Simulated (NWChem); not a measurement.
System: CH$_{7}$BS; SMILES of its parts CB.S

```xyz
10

B     -0.7734    -0.7091     0.0000
H     -1.4485    -0.6160     1.0159
H     -1.4485    -0.6160    -1.0159
C      0.4065    -1.7881     0.0000
H      1.0544    -1.7409    -0.8925
H     -0.0463    -2.7947     0.0000
H      1.0544    -1.7409     0.8925
S     -0.0043     1.1706     0.0000
H      0.9327     1.1220     0.9773
H      0.9327     1.1220    -0.9773
```
Atoms are numbered in this order, from 1.

Program: NWChem. Pople sets run with spherical d functions. STO-3G and 3-21G are far too small for this property and stand as cheap habits. The geometry was optimised at PBE0/def2-SVP. B3LYP is NWChem's, with the RPA form of VWN correlation. Field at 589 nm.

### Question
Order these by “isotropic polarisability (bohr³)”, lowest first: B3LYP/def2-SVPD; B3LYP/def2-SVP; B3LYP/STO-3G.

### Answer
B3LYP/STO-3G (21.1), B3LYP/def2-SVP (46.4), B3LYP/def2-SVPD (57.9)
